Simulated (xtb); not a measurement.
Input for xtb:
```
$ xtb mol.xyz --gfn 2 --uhf 2 --vomega --json

# file mol.xyz
5

Te    -0.00000000     0.00000000    -0.00000000
Cl     1.50529057    -1.91103356    -0.16539007
Cl     1.91460967     1.50159192     0.15746220
Cl    -1.50510087     1.91713111    -0.06769397
Cl    -1.91479936    -1.50768947     0.07562184
```

The run takes TeCl₄ as a triplet in a nearly square-planar shape, not in its ground state, which is a seesaw-shaped singlet.

Problem. What does this run give for the vertical ionisation energy (with the method's empirical shift), vertical electron affinity (with the method's empirical shift)?

Solution. 
```
Quantity                                                          Value
--------------------------------------------------------------  -------
vertical ionisation energy (with the method's empirical shift)  8.56 eV
vertical electron affinity (with the method's empirical shift)  4.32 eV
```
